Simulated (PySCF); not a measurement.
**Po+: excitation energy**

Po+ [Xe] 4f14 5d10 6s2 6p3 (4S) → Po+ [Xe] 4f14 5d10 6s1 6p3 6d1 (6D), as a difference of total energies. All numbers are calculated (PySCF 2.14, scalar relativity by spin-free X2C-1e, in aug-cc-pVTZ-DK3 (9s8p6d3f, 84 functions)). Correlated levels: valence: [Xe] 4f14 5d10 frozen. The calculations carry no spin-orbit coupling.

| method | excitation energy (eV) |
| --- | --- |
| UHF | 17.983 |
| MP2 (valence) | 18.841 |
| SCS-MP2 (valence) | 19.142 |
| CCSD (valence) | 18.947 |
| CCSD(T) (valence) | 18.980 |

Task: How much does correlation contribute at CCSD(T) (valence)?

Result: 18.980 − (17.983) = 0.997 eV, measured against UHF.

Spin-orbit coupling is strong in these open shells (close to jj coupling). The scalar numbers leave it out and a first-order estimate fails, so it can dominate the gap to the real levels.

The promoted electron is Rydberg-like, and one or two diffuse shells describe it only roughly, which tends to raise the upper state.
